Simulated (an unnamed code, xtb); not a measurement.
C4H4ClNO: 9 structures ranked

9 gas-phase structures of C4H4ClNO, from a drawn sample of its isomers (lower ones may exist). Each was relaxed with GFN2-xTB:

A. `Cc1cnoc1Cl`, a singlet
B. `Cc1nocc1Cl`, a singlet
C. `Cc1coc(Cl)n1`, a singlet
D. `Cc1cc(Cl)no1`, a singlet
E. `Oc1c[nH]c(Cl)c1`, a singlet
F. `Nc1coc(Cl)c1`, a singlet
G. `Cc1ncc(Cl)o1`, a singlet
H. `Cc1cnc(Cl)o1`, a singlet
I. `Cc1cc(Cl)on1`, a singlet

Problem. Estimate their order in r2SCAN-D4/def2-SVP energy at these geometries, lowest first.

Solution. Calculated order at r2SCAN-D4/def2-SVP: G (0.0), H (2.1), C (5.4), E (12.2), F (44.6), D (99.9), B (108.5), I (109.3), A (114.3) kJ/mol. Less than 1 kcal/mol parts G and H; H and C; B and I, so the order within those pairs means little.

Energies above the lowest of each column, in kJ/mol; the last columns are at B3LYP/def2-SVP geometries and were run for some of them only (a dash: not run or not comparable):

```tsv
structure	GFN2-xTB	HF/STO-3G	r2SCAN-D4/def2-SVP	B3LYP/def2-SVP	CCSD(T)/def2-SVP + ΔMP2/def2-TZVPP
G	0.0	0.0	0.0	0.0	0.0
H	1.3	6.1	2.1	1.4	3.2
C	2.4	13.0	5.4	5.3	6.4
E	27.3	93.3	12.2	16.3	17.9
F	58.8	88.7	44.6	47.0	49.8
D	107.2	53.4	99.9	–	–
B	111.8	58.4	108.5	–	–
I	117.3	64.1	109.3	–	–
A	120.2	67.8	114.3	–	–
```

Every level run on G puts it lowest or level with the lowest. Flexible structures stand in one conformer each, not always the lowest. Frequencies (GFN2-xTB) were run for C, E, F, G, H alone. ΔMP2 is the change of the MP2 energy from the smaller to the larger basis.

Over these structures GFN2-xTB departs from r2SCAN-D4/def2-SVP by 5.1 kJ/mol on average once a common shift is removed. The r2SCAN-D4/def2-SVP energy: about 1.9 s on a shared host. (unnamed code, xtb 6.7.1.)

Hardware used for the timed runs behind this: 2 threads of Intel Xeon at 2.7 GHz. The machines were shared, and the unnamed code was a development build.
